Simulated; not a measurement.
A nudged elastic band was laid between two geometries of C$_{4}$H$_{8}$BF (14 atoms, charge 0, multiplicity 1).

All numbers below come from an electronic-structure code, RKS PBE0-D4/cc-pVDZ.

- movable images: 5
- climbing image: yes
- spring: 5.0 eV/Å²
- optimiser: quadratic models (default)
- start path: through a guess of the saddle point
- force threshold: 0.05 eV/Å
- iteration limit: 60
- end points: relaxed

Initial state:

```xyz
14
Properties=species:S:1:pos:R:3
B -1.419 -0.618 0.512
C -0.358 -1.203 -0.486
C 0.297 0.137 -0.275
C 1.448 0.255 0.678
C -0.203 1.245 -0.855
F -1.164 1.202 -1.779
H -1.205 -0.638 1.702
H -2.430 -0.118 0.088
H -0.699 -1.354 -1.515
H 0.287 -2.015 -0.135
H 1.228 -0.259 1.624
H 2.342 -0.223 0.243
H 1.695 1.303 0.903
H 0.169 2.257 -0.677
```

Final state:

```xyz
14
Properties=species:S:1:pos:R:3
B -1.418 -0.616 0.513
C -0.358 -1.203 -0.485
C 0.297 0.137 -0.274
C 1.449 0.254 0.678
C -0.204 1.244 -0.855
F -1.163 1.199 -1.782
H -2.428 -0.117 0.087
H -1.205 -0.634 1.703
H -0.701 -1.354 -1.514
H 0.287 -2.016 -0.135
H 1.229 -0.264 1.623
H 2.343 -0.219 0.242
H 1.692 1.302 0.908
H 0.165 2.257 -0.677
```

What changes between the two ends?

No bond is made or broken. The dihedral H7–B1–C2–C3 goes from -81 to 97°. The two ends are copies of one structure, up to a mirror image or an exchange of like atoms.

What energy profile does the band end with?

The forces met the threshold. The highest image is number 4 of 0 to 6, 15.4 kJ/mol above the ends, which have the same energy within 2 meV. A vibrational analysis at the climbing image gives one clearly imaginary mode, 212i cm⁻¹: a first-order saddle point.

| image | path coordinate (Å) | energy (kJ/mol) | dihedral H7–B1–C2–C3 (°) |
| --- | --- | --- | --- |
| 0 | 0.00 | 0.0 | -81 |
| 1 | 1.18 | 9.1 | -63 |
| 2 | 2.36 | 9.0 | -24 |
| 3 | 3.53 | 9.2 | 12 |
| 4 | 4.71 | 15.4 | 54 |
| 5 | 5.66 | 7.4 | 84 |
| 6 | 6.62 | 0.0 | 97 |

What is the geometry of the highest image?


```xyz
14
Properties=species:S:1:pos:R:3:forces:R:3
B -1.683 -0.941 0.571 0.01 0.01 -0.02
C -0.455 -0.957 -0.405 0.01 0.02 0.02
C 0.374 0.296 -0.253 -0.01 -0.01 0.00
C 1.560 0.253 0.658 0.00 0.00 0.01
C 0.051 1.422 -0.886 0.00 -0.01 -0.02
F -1.016 1.485 -1.706 0.00 0.00 0.00
H -2.429 0.010 0.543 0.00 0.01 0.01
H -1.917 -1.844 1.341 0.00 -0.02 0.00
H -0.897 -0.965 -1.421 -0.01 0.00 0.00
H 0.179 -1.850 -0.304 0.00 -0.01 -0.01
H 1.266 -0.023 1.685 0.00 0.00 0.00
H 2.286 -0.506 0.322 0.00 0.00 0.00
H 2.077 1.223 0.704 0.00 0.00 0.00
H 0.591 2.369 -0.819 0.00 0.00 0.00
```

What are the harmonic wavenumbers there?

212i, 59, 201, 206, 265, 324, 349, 533, 579, 646, 787, 835, 928, 971, 1020, 1028, 1057, 1131, 1186, 1196, 1244, 1285, 1350, 1400, 1416, 1445, 1462, 1784, 2579, 2667, 3029, 3042, 3110, 3123, 3150, 3232 cm⁻¹.

Run time: 6.4 min on 2 threads of Arm Neoverse V1, with other jobs on the host, peak memory 0.3 GiB.
